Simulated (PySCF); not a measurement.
Species: dichloromethylborane, CH3BCl2.
Z-matrix (Å and degrees, PBE0-D3(BJ)/def2-TZVP geometry), rows numbered from 1:
```
C 
B   1  1.5520
Cl  2  1.7490  1  122.18
Cl  2  1.7521  1  120.34  3  -179.83
H   1  1.0891  2  113.33  3    -1.64
H   1  1.0946  2  109.86  3  -124.09
H   1  1.0952  2  109.51  3   120.21
```

Computed, not measured: PBE0-D3(BJ)/def2-TZVP geometry optimisation, gas phase in PySCF 2.14.0.

Take the most abundant isotopes and a rigid rotor. 

**Question.** What are A, B and C (cm⁻¹)?

**Answer.** Ia = 83.64, Ib = 159.79, Ic = 240.36 u·Å²; 505379 MHz·u·Å²/I gives 6042, 3163 and 2103 MHz, that is A = 0.20155, B = 0.10550, C = 0.07014 cm⁻¹.

**Question.** What kind of rotor is it?

**Answer.** An asymmetric top. Ray's parameter κ = (2B − A − C)/(A − C) = -0.462; −1 is the prolate and +1 the oblate limit.

**Question.** What does the inertial defect say?

**Answer.** Not planar: Δ = Ic − Ia − Ib = -3.07 u·Å². For a rigid frame Δ = −2 Σ m c², so Σ m c² = 1.54 u·Å² lies off the ab plane, practically all of it from hydrogen. The atom farthest from that plane is 0.89 Å away.

**Question.** Give the other two planar moments, Paa and Pbb, and the rms extents of the mass along the axes.

**Answer.** Paa = Σ m a² = (Ib + Ic − Ia)/2 = 158.25 and Pbb = Σ m b² = (Ia + Ic − Ib)/2 = 82.11 u·Å². With the mass M = 95.97 u, the rms extents √(P/M) along a, b and c are 1.28, 0.92, 0.13 Å.

**Question.** Predict some low-J microwave lines.

**Answer.** The dipole components are |μa| = 0.06 D, |μb| = 1.43 D, |μc| = 0.00 D; the mirror of this Cs structure is the ab plane, so μc vanishes by symmetry (the 0.01 D computed is a residue) and there are no c-type lines. Intensities carry the squares of the components, which stand as 0.00 : 1.00 (a : b). Some lines, for components of 0.1 D or more:

```tsv
type	branch	J(Ka,Kc)	MHz	lower level (cm⁻¹)
b	Q	2(1,1) ← 2(0,2)	5243	0.519
b	R	4(2,2) ← 3(3,1)	6735	2.082
b	R	2(0,2) ← 1(1,1)	7408	0.272
b	Q	3(1,2) ← 3(0,3)	7557	1.016
b	Q	4(2,2) ← 4(1,3)	8565	2.021
b	R	3(1,2) ← 2(2,1)	8574	0.982
b	Q	2(2,0) ← 2(1,1)	8881	0.694
b	Q	4(1,3) ← 4(0,4)	10987	1.654
b	R	3(0,3) ← 2(1,2)	12836	0.588
b	Q	4(3,1) ← 4(2,2)	14967	2.307
b	Q	3(3,0) ← 3(2,1)	16081	1.547
b	R	4(1,4) ← 3(0,3)	19776	1.016
b	R	2(2,0) ← 1(1,1)	21532	0.272
b	Q	4(4,1) ← 4(3,2)	23524	2.798
b	R	3(3,0) ← 2(2,1)	33018	0.982
b	R	4(3,2) ← 3(2,1)	37503	1.547
b	R	4(4,1) ← 3(3,0)	44946	2.083
b	R	4(4,0) ← 3(3,1)	44986	2.082
```

Not checked by PBE0-D3(BJ)/def2-TZVP frequencies. Constants of a rigid frame at the computed geometry: no zero-point averaging, no centrifugal distortion. A rigid rotor knows nothing of internal rotation, which can split or shift real lines. Quadrupole hyperfine structure (11B, 35Cl) is left out.

Run time: the PBE0-D3(BJ)/def2-TZVP geometry optimisation behind this (7 atoms in its input) needed 56 s of wall time on one thread of Arm Neoverse N1, with a peak memory of 0.59 GiB. The host was shared with other jobs.
